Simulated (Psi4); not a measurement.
Input for Psi4:
```
memory 2 GB

molecule mol {
0 2
C     0.014372    1.104672    0.007322
S    -0.008943   -0.687398   -0.004556
H     1.047193    1.443295    0.025968
H    -0.509369    1.457806    0.892039
H    -0.480964    1.469242   -0.889039
}

set {
  basis 6-31g*
  reference uhf
}

energy('scf')
print_variables()
```

Task: Predict the <S^2> from HF/6-31G* (Psi4).

Result: 0.758

Task: Give the total energy at the level HF/6-31G*.

Result: -437.100812 Ha

Task: Estimate the dipole moment that HF/6-31G* returns for this input.

Result: 1.75 D

Task: Estimate the nuclear repulsion energy that HF/6-31G* returns for this input.

Result: 48.6783 Eh

These values belong to the state on which the SCF converged, which isn't shown to be the lowest.
